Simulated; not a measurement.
Basis-set extrapolation for C₂H₉BSi₂ (PBE0-D4/def2-TZVP geometry, frozen core). Multiplicity 1, RHF reference.

```
                      def2-TZVPP   def2-QZVPP
                 HF  -683.524420  -683.546813
    MP2 correlation    -0.717922    -0.763815
CCSD(T) correlation    -0.813700      not run
```

Energies in hartree. Use E(X) = E(∞) + A·exp(−7.88·√X) for Hartree–Fock and E(X) = E(∞) + B·X^(−2.97) for correlation, with X = 3 and 4, and add CCSD(T) minus MP2 of the smaller set to the MP2 limit.

Problem. What is the CCSD(T) energy at the basis-set limit?

Solution. HF limit: -683.546813 + (-0.022393) × 0.13774 = -683.54990. MP2 limit: -0.763815 + (-0.045893) × 0.74074 = -0.79781. Higher-order term: -0.813700 − (-0.717922) = -0.09578. Total: -684.44349 hartree, 276.6 kJ/mol below CCSD(T)/def2-TZVPP.

Wall-clock times of runs on this molecule (14 atoms): PBE0-D4/def2-TZVPP single point, 4.7 s; CCSD(T)/def2-TZVPP single point, 16 min. They ran on 4 threads of Arm Neoverse V1. The hosts were shared, so the times are rough. The program was a development build.
